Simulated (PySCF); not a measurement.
Species: C3H6FNSi.
SMILES with atom numbers: `[NH2:1][SiH2:2][C:3]#[C:4][CH2:5][F:6]` (hydrogens: H7, H8 on N1; H9, H10 on Si2; H11, H12 on C5)

Method: PySCF, PBE0-D3(BJ)/def2-SVP geometry optimisation, gas phase.

Task: List the bond lengths and angles at this level.

Result: 
```json
{"bond": "N1–Si2", "length (pm)": "172.6", "order": "single"}
{"bond": "Si2–C3", "length (pm)": "184.8", "order": "single"}
{"bond": "C3≡C4", "length (pm)": "121.9", "order": "triple"}
{"bond": "C4–C5", "length (pm)": "145.7", "order": "single"}
{"bond": "C5–F6", "length (pm)": "137.0", "order": "single"}
{"bond": "N1–H7, N1–H8", "length (pm)": "101.5", "order": "single"}
{"bond": "Si2–H9, Si2–H10", "length (pm)": "149.0", "order": "single"}
{"bond": "C5–H11, C5–H12", "length (pm)": "110.4", "order": "single"}
```

Bonds in one row agree within 1 pm and their mean is given. Orders are formal, as drawn. A selection of angles:
```json
{"angle": "Si2–N1–H7", "degrees": "118.7"}
{"angle": "Si2–N1–H8", "degrees": "118.5"}
{"angle": "H7–N1–H8", "degrees": "110.2"}
{"angle": "N1–Si2–C3", "degrees": "114.6"}
{"angle": "N1–Si2–H9", "degrees": "108.4"}
{"angle": "C3–Si2–H9", "degrees": "107.2"}
{"angle": "H9–Si2–H10", "degrees": "111.1"}
{"angle": "Si2–C3–C4", "degrees": "177.9"}
{"angle": "C3–C4–C5", "degrees": "179.2"}
{"angle": "C4–C5–F6", "degrees": "112.1"}
{"angle": "C4–C5–H11", "degrees": "109.7"}
{"angle": "F6–C5–H11", "degrees": "108.8"}
{"angle": "H11–C5–H12", "degrees": "107.8"}
```

The C–C distances run from 1.219 Å (C3≡C4, drawn triple) to 1.457 Å (C4–C5, drawn single), a spread of 0.238 Å. The 6 heavy atoms lie in one plane (0.009 Å rms). Si2 (SiH2 silicon) is distorted tetrahedral (angles from 107.2° to 114.6°). N1 (silicon-bound nitrogen) is pyramidal (angles 118.7°, 118.5° and 110.2°, sum 347.4°, 0.25 Å off the plane of its three neighbours).

PBE0-D3(BJ)/def2-SVP frequencies: not computed here. One conformer, not necessarily the lowest (H–N1–Si2–C3 69° and -69°).

The PBE0-D3(BJ)/def2-SVP geometry optimisation behind this (12 atoms in its input) took 53 s (wall time) on one thread of Arm Neoverse V1, with a peak memory of 0.48 GiB. The host was shared with other jobs.
